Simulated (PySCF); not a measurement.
Positional isomers: styrene silyl+vinyl. Gas-phase values, no solvent. One relaxed conformer stands for each flexible species; it need not be the lowest. Strings in code marks are SMILES.

Level of theory: PySCF with B3LYP-D3(BJ)/def2-TZVP // B3LYP-D3(BJ)/def2-SVP. All candidates: neutral, multiplicity 1. B3LYP has the VWN-RPA correlation part, as in Gaussian. Excitations are Tamm–Dancoff values on a coarser integration grid. The basis has no diffuse functions, so Rydberg states are missing or too high.

```
Quantity                                      Result
-------------------------------------------  -------
brightest of the four lowest singlets (TDA)  4.46 eV
S1 excitation (TDA)                          4.46 eV
HOMO–LUMO gap                                4.39 eV
```

Problem. Identify which member has these values.
A. `C=C/C=C(/[SiH3])c1ccccc1` (C–C–C–C torsion -180°, Si–C–C–C torsion -89°)
B. `C=C/C=C/c1ccccc1[SiH3]` (C–C–C–C torsion 180°, C–C–C–C torsion -11°)
C. `C=C/C=C/c1cccc([SiH3])c1` (C–C–C–C torsion -180°, C–C–C–C torsion 1°)
D. `C=C/C=C(\[SiH3])c1ccccc1` (C–C–C–C torsion -178°, Si–C–C–C torsion -142°)

Solution. D, `C=C/C=C(\[SiH3])c1ccccc1` (C–C–C–C torsion -178°, Si–C–C–C torsion -142°). The others give `C=C/C=C(/[SiH3])c1ccccc1` (C–C–C–C torsion -180°, Si–C–C–C torsion -89°): 5.27 eV, 4.49 eV, 5.11 eV; `C=C/C=C/c1cccc([SiH3])c1` (C–C–C–C torsion -180°, C–C–C–C torsion 1°): 4.52 eV, 4.27 eV, 4.17 eV; `C=C/C=C/c1ccccc1[SiH3]` (C–C–C–C torsion 180°, C–C–C–C torsion -11°): 4.37 eV, 4.37 eV, 4.14 eV
